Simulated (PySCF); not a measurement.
Species: C6H11FSSi.
Numbering: `[F:1][CH2:2][C@@H:3]1[CH2:4][C@@:5]12[CH2:6][C@@H:7]2[S:8][SiH3:9]`

Geometry (GFN2-xTB, Å), atoms numbered from 1 in this order:
```
atom  x, y, z in Å
F1    -1.8283    1.8900   -0.8308
C2    -1.5778    1.4487    0.4507
C3    -1.7029   -0.0502    0.5227
C4    -0.8876   -0.8078    1.5502
C5    -0.5484   -0.8892    0.1140
C6    -0.2347   -1.9350   -0.8843
C7     0.6471   -0.7167   -0.7342
S8     2.2974   -0.9337   -0.0333
Si9    2.6968    1.0706    0.6046
H10   -2.3059    1.9510    1.0975
H11   -0.5622    1.7764    0.6985
H12   -2.6981   -0.4169    0.2988
H13   -1.3395   -1.6665    2.0244
H14   -0.2384   -0.2416    2.2027
H15   -0.8399   -2.0156   -1.7760
H16    0.1539   -2.8765   -0.5241
H17    0.6315    0.0283   -1.5191
H18    2.3077    1.9572   -0.4853
H19    1.9044    1.3725    1.7959
H20    4.1198    1.0658    0.8819
```

NICS = −σ at a ghost point: NICS(0) at the centroid of the ring atoms, NICS(1) 1 Å to either side along the normal of their mean plane, zz for the tensor component along that normal. Level: GIAO PBE0/pcSseg-1 (PySCF, non-relativistic, gas phase) on the GFN2-xTB geometry, one conformer.

Ring bond lengths (Å), with Mayer bond orders in brackets: C3–C4 1.515 (0.94), C4–C5 1.478 (0.92), C5–C3 1.485 (0.89); C5–C6 1.479 (0.94), C6–C7 1.511 (0.96), C7–C5 1.476 (0.86).

Problem. What do the NICS probes read (ppm)?

Solution. 
| ring | type | NICS(0) | NICS(1), two faces | NICS(1)zz, two faces | rms pucker (Å) | centre to ring atoms, mean (Å) |
| --- | --- | --- | --- | --- | --- | --- |
| C3–C4–C5 | 3-membered carbocycle; formal bonds all single | -39.7 | -7.0 / -6.8 | -20.9 / -18.2 | 0.00 | 0.86 |
| C5–C6–C7 | 3-membered carbocycle; formal bonds all single | -39.8 | -6.6 / -6.9 | -16.6 / -19.5 | 0.00 | 0.86 |

Problem. What do they say, and how far can they be read as aromaticity?

Solution. 
- C3–C4–C5: mean NICS(1)zz -19.5 ppm, shielded. C3, C4, C5 have four or more neighbours; no verdict on aromaticity is drawn. NICS(0) lies 33 ppm below the mean NICS(1).
- C5–C6–C7: mean NICS(1)zz -18.1 ppm, shielded. C5, C6, C7 have four or more neighbours; no verdict on aromaticity is drawn. NICS(0) lies 33 ppm below the mean NICS(1).

Problem. At the first NICS(1) probe listed for ring C3–C4–C5, 1 Å off the ring, what do the in-plane components average?

Solution. The isotropic value is a third of the trace: (3 × -7.0 − (-20.9))/2 = -0.1 ppm.

Problem. Give the inner angles of the rings and the Hirshfeld charges of the ring atoms.

Solution. 
- C3–C4–C5: C3 59.0° (-0.046 e), C4 59.5° (-0.082 e), C5 61.5° (-0.013 e); sum 180.0° against 180° for a flat convex ring.
- C5–C6–C7: C5 61.5° (-0.013 e), C6 59.1° (-0.083 e), C7 59.4° (-0.046 e); sum 180.0° against 180° for a flat convex ring.

Problem. How shielded are the nuclei of the rings and their hydrogens (means over atoms taken as equivalent)?

Solution. 
| atoms | environment | σ isotropic (ppm) |
| --- | --- | --- |
| C3 | three-membered-ring carbon | 162.5 |
| C4 | three-membered-ring carbon | 175.8 |
| C5 | sp3 carbon at a ring junction | 159.8 |
| C6 | three-membered-ring carbon | 169.4 |
| C7 | sp3 carbon bound to sulfur | 161.7 |
| H12 | methine hydrogen | 30.00 |
| H13 | methylene hydrogen | 30.72 |
| H14 | methylene hydrogen | 30.84 |
| H15 | methylene hydrogen | 30.27 |
| H16 | methylene hydrogen | 30.67 |
| H17 | methine hydrogen | 29.31 |

Time: 83 s; peak memory 1.1 GiB. Hardware: Arm Neoverse N1, one thread, no GPU, shared host. This is the whole shielding run at PBE0/pcSseg-1, SCF included.
